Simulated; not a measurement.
Nudged elastic band run: B$_{9}$H$_{2}$N$_{9}$O

Input:

```yaml
crystal:
  lattice:
    - [7.53, 0.0, 0.0]
    - [-3.765, 6.521171, 0.0]
    - [0.0, 0.0, 12.0]
  atoms:
    - { symbol: B, position: [0.00315072, 0.00471544, 0.06477825] }
    - { symbol: "N", position: [0.22537689, 0.11573195, 0.06448593] }
    - { symbol: B, position: [0.00314747, 0.33785359, 0.0647086] }
    - { symbol: "N", position: [0.22537672, 0.44902011, 0.06449699] }
    - { symbol: B, position: [0.00252064, 0.67088007, 0.06516267] }
    - { symbol: "N", position: [0.22536435, 0.78238607, 0.06749062] }
    - { symbol: B, position: [0.33693064, 0.00535474, 0.06501629] }
    - { symbol: "N", position: [0.55873175, 0.11574617, 0.06402653] }
    - { symbol: B, position: [0.3365645, 0.33799081, 0.06450999] }
    - { symbol: "N", position: [0.5587053, 0.44904215, 0.06444616] }
    - { symbol: B, position: [0.3368331, 0.670901, 0.06522625] }
    - { symbol: "N", position: [0.55869768, 0.78235071, 0.06449433] }
    - { symbol: B, position: [0.66981169, 0.00462022, 0.06463457] }
    - { symbol: "N", position: [0.89202727, 0.11569751, 0.06467446] }
    - { symbol: B, position: [0.66970554, 0.33788798, 0.06438216] }
    - { symbol: "N", position: [0.89201274, 0.44902439, 0.06457724] }
    - { symbol: B, position: [0.66965891, 0.67114535, 0.06467145] }
    - { symbol: "N", position: [0.89202833, 0.78235465, 0.0650163] }
    - { symbol: O, position: [0.26994359, 0.82075157, 0.33425775] }
    - { symbol: H, position: [0.15064773, 0.81421636, 0.36914378] }
    - { symbol: H, position: [0.23377954, 0.79659587, 0.25563246] }
basis:
  ecutwfc: 420.0
kpoints:
  mp_grid: { grid: [2, 2, 1] }
hamiltonian:
  xc: pbe
  dispersion: d3bj
scf:
  occupations: { method: gaussian, width: 0.05 }
  lower_state_search: "off"
neb:
  images: 5
  f_tol: 0.03
  initial_path: idpp
  max_iterations: 42
  final_atoms:
    - { symbol: B, position: [-0.0099426, -0.02537019, 0.07443811] }
    - { symbol: "N", position: [0.2078098, 0.08482908, 0.08367118] }
    - { symbol: B, position: [-0.01357266, 0.30591937, 0.05925498] }
    - { symbol: "N", position: [0.20905397, 0.41630124, 0.0620527] }
    - { symbol: B, position: [-0.01179801, 0.6387855, 0.06652861] }
    - { symbol: "N", position: [0.20741233, 0.74746567, 0.07101095] }
    - { symbol: B, position: [0.3196529, -0.0317887, 0.11728188] }
    - { symbol: "N", position: [0.54471709, 0.08527148, 0.0745654] }
    - { symbol: B, position: [0.31768908, 0.30220219, 0.07373982] }
    - { symbol: "N", position: [0.54263221, 0.41708078, 0.07571102] }
    - { symbol: B, position: [0.30884019, 0.63456107, 0.07313174] }
    - { symbol: "N", position: [0.54110821, 0.75093543, 0.10326695] }
    - { symbol: B, position: [0.65771375, -0.0163417, 0.074937] }
    - { symbol: "N", position: [0.87586977, 0.08335315, 0.06321768] }
    - { symbol: B, position: [0.6535971, 0.30412883, 0.06739355] }
    - { symbol: "N", position: [0.87550464, 0.41673219, 0.05865646] }
    - { symbol: B, position: [0.65782687, 0.63492762, 0.0820833] }
    - { symbol: "N", position: [0.8753461, 0.7498129, 0.07509794] }
    - { symbol: O, position: [0.32007625, 0.93844091, 0.23982585] }
    - { symbol: H, position: [0.52952963, 0.75907688, 0.18920157] }
    - { symbol: H, position: [0.38655021, 1.06903924, 0.27826657] }
  order_check: true
```

Command:

```bash
$ dft run input.yaml --threads 1 --pin off --max-ram 3072MiB --backend cpu --events-out ev --progress --plain --runs-dir out
```

Output, in part (warnings, iteration lines):

```
NEB end point (image 0): max|allowed force component| = 2.293e-2 eV/Å (the criterion of neb.relax_end_points is 1.000e-2)
NEB end point (image 6): max|allowed force component| = 1.711e-2 eV/Å (the criterion of neb.relax_end_points is 1.000e-2)
NEB iter   1: max|band force component| = 4.926e0 eV/Å  barrier→ = 6.3655 eV  barrier← = 4.7402 eV  Δτ_max = 0.2000 Å  (55 SCF iters)
NEB iter   2: max|band force component| = 5.146e0 eV/Å  barrier→ = 4.5878 eV  barrier← = 2.9624 eV  Δτ_max = 0.2000 Å  (42 SCF iters)
NEB iter   3: max|band force component| = 9.851e0 eV/Å  barrier→ = 3.5544 eV  barrier← = 1.9291 eV  Δτ_max = 0.1007 Å  (40 SCF iters)
NEB iter   4: max|band force component| = 4.057e0 eV/Å  barrier→ = 3.2562 eV  barrier← = 1.6308 eV  Δτ_max = 0.2000 Å  (36 SCF iters)
NEB iter   5: max|band force component| = 8.475e0 eV/Å  barrier→ = 2.4813 eV  barrier← = 0.8560 eV  Δτ_max = 0.1014 Å  (37 SCF iters)
NEB iter   6: max|band force component| = 2.520e0 eV/Å  barrier→ = 2.1710 eV  barrier← = 0.5456 eV  Δτ_max = 0.2000 Å  (38 SCF iters)
NEB iter   7: max|band force component| = 2.554e0 eV/Å  barrier→ = 1.8959 eV  barrier← = 0.2705 eV  Δτ_max = 0.1022 Å  (37 SCF iters)
NEB iter   8: max|band force component| = 1.085e0 eV/Å  barrier→ = 1.9244 eV  barrier← = 0.2991 eV  Δτ_max = 0.1977 Å  (33 SCF iters)
[... lines left out ...]
```

It converged. Beside the main top the profile has a ripple of under 15 meV (maxima at images 2, 5), which may be a very shallow well or noise. Neighbouring images differ by up to 2.0 eV, so the band resolves the path poorly. By the program's own check the climbing image is of a kind that is not told: the force calls were inconclusive, a negative curvature could not be distinguished from the path's own, the only one lies far off the path, or fixed occupations may fill a level only in part (lowest curvatures found: -4.64 and 0.53 eV/Å²). Limits of this set-up: slab without dipole correction.

Final band (atoms are numbered from 1 in the order of the input):

| image | path coordinate (Å) | energy (eV) | O19–H20 (Å) | B7–O19 (Å) | N12–H20 (Å) |
| --- | --- | --- | --- | --- | --- |
| 0 | 0.00 | 0.00 | 0.97 | 3.45 | 4.86 |
| 1 | 1.88 | 0.00 | 0.97 | 3.46 | 3.67 |
| 2 | 3.77 | 0.02 | 0.97 | 3.62 | 2.46 |
| 3 | 5.65 | 0.01 | 0.97 | 3.47 | 3.25 |
| 4 | 7.55 | 0.03 | 0.97 | 3.42 | 2.48 |
| 5 | 9.44 | 1.99 | 1.46 | 1.62 | 1.25 |
| 6 | 10.65 | 1.63 | 2.61 | 1.49 | 1.04 |

Time of the run: 24 min on 1 thread of Arm Neoverse V2, with other jobs on the host, peak memory 1.1 GiB.
